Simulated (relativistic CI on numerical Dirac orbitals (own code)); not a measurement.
Inner-shell lines of Hs⁷⁵⁺

These numbers are calculated, not measured: Dirac-Coulomb-Breit CI, orbitals from a KLI potential per configuration, a model potential for QED, unscaled Slater integrals (own radial code, finite nucleus).

Configurations in the expansion (outside the closed core [Ne] 3s2 3d10): 3p6.4s2.4p3, 3p5.4s2.4p3.4d, 3p5.4s2.4p3.5s, 3p5.4s2.4p3.5d, 3p6.4s.4p4, 3p5.4s.4p4.5s. Levels of other configurations are missing.

The table holds the strongest lines. The upper levels have an inner-shell vacancy. Auger decay, open to those above the ionisation limit, is not computed, and radiative decays to configurations outside the model are missing too. Absolute energies can be off by a few tenths of a per cent, so close lines can change order. LS names give the leading component, which can be well under half, for lower levels too. Brackets number the levels in order of energy.

```csv
E (eV),Upper,Lower,A (s⁻¹),gA (s⁻¹)
6028.3,3p5.4s2.4p3.4d 2D_5/2 [28],3p6.4s2.4p3 2P°_3/2 [1],2.58e+14,1.55e+15
6036.1,3p5.4s2.4p3.4d 2D_3/2 [30],3p6.4s2.4p3 2P°_3/2 [1],2.18e+14,8.72e+14
6036.5,3p5.4s2.4p3.4d 4P_5/2 [83],3p6.4s2.4p3 4S°_3/2 [2],6.05e+14,3.63e+15
6037.9,3p5.4s2.4p3.4d 2F_7/2 [90],3p6.4s2.4p3 2D°_5/2 [3],6.24e+14,4.99e+15
6040.2,3p5.4s2.4p3.4d 2D_5/2 [32],3p6.4s2.4p3 2P°_3/2 [1],3.91e+14,2.35e+15
6044.0,3p5.4s2.4p3.4d 2D_3/2 [100],3p6.4s2.4p3 2P°_1/2 [4],4.12e+14,1.65e+15
6045.7,3p5.4s2.4p3.4d 2D_5/2 [142],3p6.4s2.4p3 2P°_3/2 [8],6.03e+14,3.62e+15
6050.2,3p5.4s2.4p3.4d 2D_5/2 [93],3p6.4s2.4p3 2D°_5/2 [3],3.56e+14,2.14e+15
6052.7,3p5.4s2.4p3.4d 2P_3/2 [35],3p6.4s2.4p3 2P°_3/2 [1],4.52e+14,1.81e+15
6053.2,3p5.4s2.4p3.4d 2P_3/2 [147],3p6.4s2.4p3 2P°_3/2 [8],6.01e+14,2.40e+15
6053.8,3p5.4s2.4p3.4d 2P_3/2 [92],3p6.4s2.4p3 4S°_3/2 [2],3.23e+14,1.29e+15
8095.7,3p5.4s2.4p3.4d 2D_5/2 [168],3p6.4s2.4p3 2P°_3/2 [1],1.84e+14,1.11e+15
8097.5,3p5.4s2.4p3.4d 2F_7/2 [261],3p6.4s2.4p3 2D°_5/2 [3],1.66e+14,1.32e+15
8147.6,3p5.4s2.4p3.5d 2D_5/2 [177],3p6.4s2.4p3 2P°_3/2 [1],2.85e+14,1.71e+15
8147.9,3p5.4s2.4p3.5d 2P_3/2 [178],3p6.4s2.4p3 2P°_3/2 [1],3.57e+14,1.43e+15
8156.6,3p5.4s2.4p3.5d 2F_7/2 [303],3p6.4s2.4p3 2D°_5/2 [3],1.89e+14,1.52e+15
8157.0,3p5.4s2.4p3.5d 4P_5/2 [289],3p6.4s2.4p3 4S°_3/2 [2],2.56e+14,1.53e+15
8158.1,3p5.4s2.4p3.5d 2D_5/2 [305],3p6.4s2.4p3 2D°_5/2 [3],2.90e+14,1.74e+15
8159.8,3p5.4s2.4p3.5d 2D_3/2 [313],3p6.4s2.4p3 2P°_1/2 [4],2.35e+14,9.38e+14
10289.3,3p5.4s2.4p3.5d 2D_5/2 [439],3p6.4s2.4p3 2P°_3/2 [1],1.50e+14,8.97e+14
```

The run behind this took 1.8 s of wall time on one thread (processor not recorded).
